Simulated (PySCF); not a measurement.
C4H3NO2S.
Geometry (PBE0-D3(BJ)/def2-SVP, Å), atoms numbered from 1 in this order:
```xyz
11
C4H3NO2S angstrom
O      2.4305    1.4727   -0.7981
N      2.0090    0.3488   -0.6134
O      2.6365   -0.6783   -0.7465
C      0.6376    0.2338   -0.2030
C     -0.0357   -0.9279    0.0781
C     -1.3751   -0.6589    0.4495
C     -1.6621    0.6866    0.4317
S     -0.3224    1.6494   -0.0252
H      0.4359   -1.9077    0.0133
H     -2.1029   -1.4246    0.7189
H     -2.6114    1.1657    0.6703
```

All values: CAM-B3LYP/def2-SVPD (PySCF, non-relativistic), on one gas-phase PBE0-D3(BJ)/def2-SVP geometry that isn't relaxed in the solvent. The solvent is an IEF-PCM continuum (Bondi radii, 1.10 Å for H, scaled by 1.2). The model holds no explicit solvent molecules, cavitation or dispersion.

Gas phase at CAM-B3LYP/def2-SVPD: HOMO -9.18 eV, LUMO -1.79 eV, dipole 4.96 D.

Problem. What does the continuum do to the energy, the frontier levels and the dipole at CAM-B3LYP/def2-SVPD in cyclohexane and chloroform?

Solution. 
```tsv
solvent	ε	E(solvent) − E(gas) (kJ/mol)	polarisation term (kJ/mol)	distortion of the solute (kJ/mol)	HOMO (eV)	LUMO (eV)	dipole (D)
cyclohexane	2.017	-10.83	-11.78	0.95	-9.05	-1.78	5.61
chloroform	4.711	-19.68	-22.87	3.19	-8.96	-1.80	6.16
```

The polarisation term is half the interaction of the solute with the surface charges that it induces; the rest is the cost of distorting the solute's density. The sum is the electrostatic part of solvation alone. From cyclohexane to chloroform the lowering changes by a factor 1.82, Onsager's factor (ε − 1)/(2ε + 1) by 1.76 and ε itself by 2.3.

Problem. Which radius a makes the point-dipole formula ΔE = −[(ε − 1)/(2ε + 1)]·μ²/a³ give the value in chloroform, with the gas-phase dipole?

Solution. μ = 1.951 au and |ΔE| = 0.00749 Eh give a = 2.99 Å; the farthest nucleus lies 2.95 Å from the centroid of the nuclei. The formula assumes a rigid point dipole at the centre of a sphere.

Problem. Give the dipole vector in the frame of the coordinates (D, pointing from negative to positive charge), gas and chloroform.

Solution. Gas (-4.69, -0.75, 1.43), solvent (-5.81, -0.98, 1.78). Its length changes by +24 % and its direction by less than 1°.

Problem. How does the static polarisability (CAM-B3LYP/def2-SVPD, frozen core, with the continuum's full static response) change?

Solution. 
```csv
medium,isotropic (au),principal values (au),⟨r²⟩ of the electrons (bohr²)
gas,80.8,"47.3, 90.6, 104.5",993.7
cyclohexane,93.0,"52.5, 105.1, 121.5",993.5
chloroform,104.8,"58.3, 119.0, 137.2",993.4
```

The isotropic value in chloroform is 1.30 times the gas-phase one; no cavity-field correction is applied. ⟨r²⟩ is taken about the centre of nuclear charge.

Timing: 3 timed runs behind this (TDDFT CAM-B3LYP/def2-SVPD; inputs of 11 atoms) needed 35 to 44 s of wall time each, on one thread of Arm Neoverse V1. The hosts were shared with other jobs.
